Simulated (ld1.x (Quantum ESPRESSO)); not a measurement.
## W (Z = 74): ultrasoft pseudisation with LDA (PZ), scalar-relativistic reference atom.

```
Element                 : tungsten (W)
Generator               : ld1.x (Quantum ESPRESSO) 7.5
Type                    : ultrasoft
Functional              : LDA (PZ)
Relativity              : scalar-relativistic
Frozen core             : [Kr] 4d10 4f14 5s2
Valence charge          : 12
Reference configuration : 5p6 5d4 6s0 6p0 (charge +2)
Partial waves           : 6s (bound, empty): rcut 1.40, rcutus 1.95 bohr; 6s channel at 0.8 Ry: rcut 1.40, rcutus 1.95 bohr; 5p (bound): rcut 0.45, rcutus 0.50 bohr; 6p (bound, empty): rcut 0.45, rcutus 0.50 bohr; 5d (bound): rcut 1.80, rcutus 2.45 bohr; 5d channel at -0.1 Ry: rcut 1.80, rcutus 2.45 bohr; 5f channel at 0.05 Ry: rcut 1.65, rcutus 2.15 bohr
Local potential         : all-electron potential smoothed inside 1.50 bohr (lloc = -2)
Core correction         : Bessel-smoothed model core inside 0.45 bohr
Augmentation charge     : built from norm-conserving waves at rcut, not smoothed further
```

All-electron outer shells of the reference configuration (LDA (PZ), scalar-relativistic, ld1.x):

```
shell  level (eV)  outermost node (bohr)  outermost maximum (bohr)
   5p      -59.58                   0.57                      1.09
   4f      -49.69                      –                      0.43
   5d      -20.20                   0.63                      1.49
   6s      -19.64                   1.27                      2.48
   6p      -13.17                   1.51                      3.07
```

**Question.** Does the generator finish with these settings?

**Answer.** No. ld1.x (Quantum ESPRESSO) 7.5 stopped with "chargeps: negative rho": the pseudo-density turned negative during the self-consistent test, most likely because a state had been found with a wrong node count and its wave set to zero before. The 5p radius of 0.45 bohr lies inside the outermost node of the all-electron wave at 0.57 bohr. Before that it printed "Warning: n=2, l=1 expected 0 nodes, found 1".

The run behind this lasted 0.54 s of wall time on one thread (processor not recorded).
